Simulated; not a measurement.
Results of a calculation; reference values are marked as such.
Ionisation ladder of hafnium, from Hf I to Hf XXII. Each ion is in the ground configuration listed by NIST, and IE = E(next ion) - E(this ion). Level of theory: Dirac Kohn-Sham, exchange-only PBE, spin-unpolarised, spherical densities, finite nucleus; open shells fill j = l - 1/2 first; Fermi nuclear charge, rms radius 5.347 fm (a radial shooting solver on a logarithmic mesh with Libxc functionals).

species            configuration  E (hartree)  IE, Delta-SCF (eV)  -e(HOMO) (eV)   HOMO  <r> HOMO (bohr)  IE, NIST (eV)       kind  error (eV)
Hf I           [Xe] 4f14 5d2 6s2  -15091.3848               5.839          2.084  5d3/2             2.54          6.825       exp.      -0.986
Hf II          [Xe] 4f14 5d1 6s2  -15091.1702              14.999          9.994  5d3/2             2.17          14.61     theory      +0.389
Hf III             [Xe] 4f14 5d2  -15090.6190              21.180         16.079  5d3/2             2.14          22.55     theory      -1.370
Hf IV              [Xe] 4f14 5d1  -15089.8406              32.292         26.526  5d3/2             1.95          33.37  semi-emp.      -1.078
Hf V                   [Xe] 4f14  -15088.6539              67.199         55.534  4f7/2            0.676          68.37  semi-emp.      -1.171
Hf VI                  [Xe] 4f13  -15086.1844              98.220         79.233  4f7/2            0.649             98     theory      +0.220
Hf VII    [Kr] 4d10 4f13 5s2 5p5  -15082.5749              115.32         98.061  4f7/2            0.642            118     theory        -2.7
Hf VIII   [Kr] 4d10 4f13 5s2 5p4  -15078.3370              132.91         117.61  4f7/2            0.636            137     theory        -4.1
Hf IX     [Kr] 4d10 4f13 5s2 5p3  -15073.4525              150.97         137.84  4f7/2            0.630            157     theory        -6.0
Hf X      [Kr] 4d10 4f13 5s2 5p2  -15067.9046              173.37         158.70  4f7/2            0.624            187     theory       -13.6
Hf XI     [Kr] 4d10 4f12 5s2 5p2  -15061.5332              203.33         188.33  4f7/2            0.605            209     theory        -5.7
Hf XII    [Kr] 4d10 4f12 5s2 5p1  -15054.0611              223.80         211.51  4f7/2            0.599            230     theory        -6.2
Hf XIII       [Kr] 4d10 4f12 5s2  -15045.8366              251.62         235.27  4f7/2            0.594            270     theory       -18.4
Hf XIV        [Kr] 4d10 4f11 5s2  -15036.5896              301.62         268.23  4f7/2            0.578            310     theory        -8.4
Hf XV         [Kr] 4d10 4f11 5s1  -15025.5052              324.43         294.19  4f7/2            0.572            334     theory        -9.6
Hf XVI            [Kr] 4d10 4f11  -15013.5826              338.52         320.65  4f7/2            0.567            359     theory       -20.5
Hf XVII           [Kr] 4d10 4f10  -15001.1423              375.18         356.62  4f7/2            0.554            399     theory       -23.8
Hf XVIII           [Kr] 4d10 4f9  -14987.3547              413.20         393.97  4f7/2            0.541            440     theory       -26.8
Hf XIX             [Kr] 4d10 4f8  -14972.1699              452.54         432.65  4f7/2            0.530            481     theory       -28.5
Hf XX              [Kr] 4d10 4f7  -14955.5395              493.15         472.63  4f7/2            0.519            520     theory       -26.8
Hf XXI             [Kr] 4d10 4f6  -14937.4164              537.87         516.62  4f5/2            0.505            570     theory       -32.1
Hf XXII            [Kr] 4d10 4f5  -14917.6500              581.19         559.33  4f5/2            0.496            610     theory       -28.8

Reference values: NIST Atomic Spectra Database (exp. = measured, semi-emp. = semi-empirical, theory = theoretical value adopted there). The ionisation energy per charge of the ion left behind rises most, in proportion, at Hf V ([Xe] 4f14), from 8.073 to 13.440 eV. Against the entries that are not theoretical the mean signed error is -6.5 % and the largest -14.4 %. Spin polarisation and multiplet splitting are left out, so open shells lie too high by an amount that depends on their filling.

Beside tabulated values, note that spin-unpolarised runs miss the spin-polarisation part of the exchange energy of open shells.

Time and hardware: 23 timed runs behind this took 0.1 to 0.17 s of wall time each (median 0.13 s), on one thread (processor not recorded).
